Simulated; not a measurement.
The same path of AlH7O2Si2 (12 atoms, charge 0, multiplicity 1) was run twice with different band settings. Lost on the way: Al1–H7. Made: O2–H7.

All numbers below come from RKS PBE0-D4/6-31G* in the program.

Relaxed end points:

```xyz
12
Properties=species:S:1:pos:R:3
Al 0.375 -0.087 -0.191
O 0.478 -0.086 1.505
Si -0.196 -0.365 2.978
H -1.403 -1.236 2.861
H 0.789 -1.042 3.865
H -0.609 0.920 3.609
H 1.587 0.420 -1.051
O -1.040 -0.639 -0.947
Si -2.540 -1.300 -1.041
H -2.623 -2.553 -0.236
H -3.566 -0.347 -0.528
H -2.862 -1.625 -2.458
```

```xyz
12
Properties=species:S:1:pos:R:3
Al 0.343 0.089 -1.015
O 0.932 0.059 0.915
Si -0.262 -0.600 2.008
H -0.516 -2.054 1.903
H 0.575 -0.458 3.250
H -1.448 0.246 2.274
H 1.772 0.328 1.312
O -1.082 -0.600 -0.115
Si -2.621 -1.111 -0.469
H -3.121 -1.927 0.674
H -3.548 0.038 -0.670
H -2.634 -1.952 -1.700
```

Common settings: spring 5.0 eV/Å²; optimiser quadratic models (default); start path through a guess of the saddle point; force threshold 0.05 eV/Å; end points relaxed.

| run | movable images | climbing image | iteration limit |
| --- | --- | --- | --- |
| 1 | 9 | yes | 51 |
| 2 | 4 | no | 60 |

Q: What does each run give, and how far can it be trusted?

A: Run 1: converged after 31 iterations, highest image 3.008 eV above the first end. Neighbouring images differ by up to 2.4 eV, so the band resolves the path poorly. A vibrational analysis at the climbing image gives one clearly imaginary mode, 1490i cm⁻¹: a first-order saddle point.
Run 2: converged after 18 iterations, highest image 1.809 eV above the first end. Neighbouring images differ by up to 1.7 eV, so the band resolves the path poorly. No image climbed, so the highest image needn't sit at the top of the path. A band with more images between the same ends climbed to 3.01 eV, so this one has probably stepped over the top.
The orbitals stay closed-shell, which can raise the energy where a bond breaks towards radicals; this wasn't checked here.

Wall-clock times: PBE0-D4/6-31G* relaxation (2 runs, 12 atoms), 23 to 63 s each; PBE0-D4/6-31G* vibrational analysis, 2.7 min; PBE0-D4/6-31G* path search (2 runs, 12 atoms), 4.2 to 15 min each. They ran on 2 threads of Arm Neoverse V1. Launch command: `dft run input.yaml --threads 2 --pin off --max-ram 3072MiB --backend cpu --events-out ev --progress --plain --runs-dir out`. Each time covers all that its run computed. The hosts were shared, so the times are rough. The program was a development build.
